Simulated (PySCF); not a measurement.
Isomers of C4H10O2SSi2, mass 177.994 u with the commonest isotopes. Method used: PBE0/pcSseg-1 in PySCF (dipole) on a GFN2-xTB geometry, gas phase. One conformer each, none proved a minimum here; rigid rotors.

Problem. Order these by rotational constant A, largest first.
A. `[O:1]=[S:2]1(=[O:3])[CH:4]=[C:5]([SiH2:6][SiH3:7])[CH2:8][CH2:9]1` with C4–C5–Si6–Si7 103°, O1–S2–C4–C5 -130°, C4–C5–C8–C9 17°, C5–C8–C9–S2 -26°, O1–S2–C9–C8 139°
B. `[CH3:1][O:2][SiH2:3][CH2:4][C:5](=[C:6]=[O:7])[S:8][SiH3:9]` with C1–O2–Si3–C4 180°, O2–Si3–C4–C5 50°, Si3–C4–C5–C6 63°, C4–C5–S8–Si9 82°
C. `[CH2:1]=[CH:2][CH2:3][O:4][C:5](=[O:6])[SiH2:7][S:8][SiH3:9]` with C1–C2–C3–O4 0°, C2–C3–O4–C5 90°, C3–O4–C5–O6 2°, O4–C5–Si7–S8 -171°, C5–Si7–S8–Si9 -8°
D. `[CH3:1][S:2][Si@@H:3]1[CH2:4][CH2:5][Si@@H:6]([CH:7]=[O:8])[O:9]1` with C1–S2–Si3–C4 -76°, C5–Si6–C7–O8 -96°, S2–Si3–C4–C5 -139°, Si3–C4–C5–Si6 33°, C4–C5–Si6–C7 -141°, C5–Si6–O9–Si3 13°
E. `[CH:1]#[C:2][SiH2:3][C@H:4]([SiH3:5])[S:6]([CH3:7])(=[O:8])=[O:9]` with C2–Si3–C4–Si5 -58°, Si3–C4–S6–C7 -144°
F. `[CH3:1][S:2][Si@@H:3]1[C@H:4]([CH:5]=[O:6])[C@H:7]1[O:8][SiH3:9]` with C1–S2–Si3–C4 157°, Si3–C4–C5–O6 124°, C4–C7–O8–Si9 -74°

Solution. D (2788 MHz), A (2270 MHz), C (1844 MHz), E (1693 MHz), F (1326 MHz), B (1101 MHz).

Problem. Order these by dipole moment, smallest first.
A. `[O:1]=[S:2]1(=[O:3])[CH:4]=[C:5]([SiH2:6][SiH3:7])[CH2:8][CH2:9]1` with C4–C5–Si6–Si7 103°, O1–S2–C4–C5 -130°, C4–C5–C8–C9 17°, C5–C8–C9–S2 -26°, O1–S2–C9–C8 139°
B. `[CH3:1][S:2][Si@@H:3]1[C@H:4]([CH:5]=[O:6])[C@H:7]1[O:8][SiH3:9]` with C1–S2–Si3–C4 157°, Si3–C4–C5–O6 124°, C4–C7–O8–Si9 -74°
C. `[CH3:1][S:2][Si@@H:3]1[CH2:4][CH2:5][Si@@H:6]([CH:7]=[O:8])[O:9]1` with C1–S2–Si3–C4 -76°, C5–Si6–C7–O8 -96°, S2–Si3–C4–C5 -139°, Si3–C4–C5–Si6 33°, C4–C5–Si6–C7 -141°, C5–Si6–O9–Si3 13°
D. `[CH:1]#[C:2][SiH2:3][C@H:4]([SiH3:5])[S:6]([CH3:7])(=[O:8])=[O:9]` with C2–Si3–C4–Si5 -58°, Si3–C4–S6–C7 -144°
E. `[CH2:1]=[CH:2][CH2:3][O:4][C:5](=[O:6])[SiH2:7][S:8][SiH3:9]` with C1–C2–C3–O4 0°, C2–C3–O4–C5 90°, C3–O4–C5–O6 2°, O4–C5–Si7–S8 -171°, C5–Si7–S8–Si9 -8°

Solution. E (3.75 D), D (4.02 D), C (4.27 D), B (4.54 D), A (5.36 D).

Problem. Order these by rotational constant C, smallest first.
A. `[CH3:1][O:2][SiH2:3][CH2:4][C:5](=[C:6]=[O:7])[S:8][SiH3:9]` with C1–O2–Si3–C4 180°, O2–Si3–C4–C5 50°, Si3–C4–C5–C6 63°, C4–C5–S8–Si9 82°
B. `[CH3:1][S:2][Si@@H:3]1[CH2:4][CH2:5][Si@@H:6]([CH:7]=[O:8])[O:9]1` with C1–S2–Si3–C4 -76°, C5–Si6–C7–O8 -96°, S2–Si3–C4–C5 -139°, Si3–C4–C5–Si6 33°, C4–C5–Si6–C7 -141°, C5–Si6–O9–Si3 13°
C. `[CH:1]#[C:2][SiH2:3][C@H:4]([SiH3:5])[S:6]([CH3:7])(=[O:8])=[O:9]` with C2–Si3–C4–Si5 -58°, Si3–C4–S6–C7 -144°
D. `[CH2:1]=[CH:2][CH2:3][O:4][C:5](=[O:6])[SiH2:7][S:8][SiH3:9]` with C1–C2–C3–O4 0°, C2–C3–O4–C5 90°, C3–O4–C5–O6 2°, O4–C5–Si7–S8 -171°, C5–Si7–S8–Si9 -8°
E. `[CH3:1][S:2][Si@@H:3]1[C@H:4]([CH:5]=[O:6])[C@H:7]1[O:8][SiH3:9]` with C1–S2–Si3–C4 157°, Si3–C4–C5–O6 124°, C4–C7–O8–Si9 -74°

Solution. E (416.6 MHz), B (437.4 MHz), D (465.2 MHz), C (571.7 MHz), A (594.7 MHz).

```tsv
SMILES	point group	Ia (u·Å²)	Ib (u·Å²)	Ic (u·Å²)	κ	μa (D)	μb (D)	μc (D)
C=CCOC(=O)[SiH2]S[SiH3]	C1	274.13	951.83	1086.47	-0.90	3.70	0.03	0.62
CS[Si@@H]1[C@H](C=O)[C@H]1O[SiH3]	C1	381.26	904.65	1213.16	-0.69	0.79	4.45	0.45
CO[SiH2]CC(=C=O)S[SiH3]	C1	459.03	646.09	849.83	-0.26	3.39	1.24	0.42
O=S1(=O)C=C([SiH2][SiH3])CC1	C1	222.61	1047.41	1072.28	-0.99	4.56	1.91	2.06
C#C[SiH2][C@H]([SiH3])S(C)(=O)=O	C1	298.46	716.77	883.92	-0.76	0.58	1.46	3.70
CS[Si@@H]1CC[Si@@H](C=O)O1	C1	181.29	1056.93	1155.32	-0.97	2.82	2.99	1.17
```

Time and hardware: 6 timed runs behind this (PBE0/pcSseg-1 NMR shielding; inputs of 19 atoms) took 93 s to 1.9 min of wall time each (median 1.8 min), on one thread of Arm Neoverse N1. The hosts were shared with other jobs, which can slow a run.
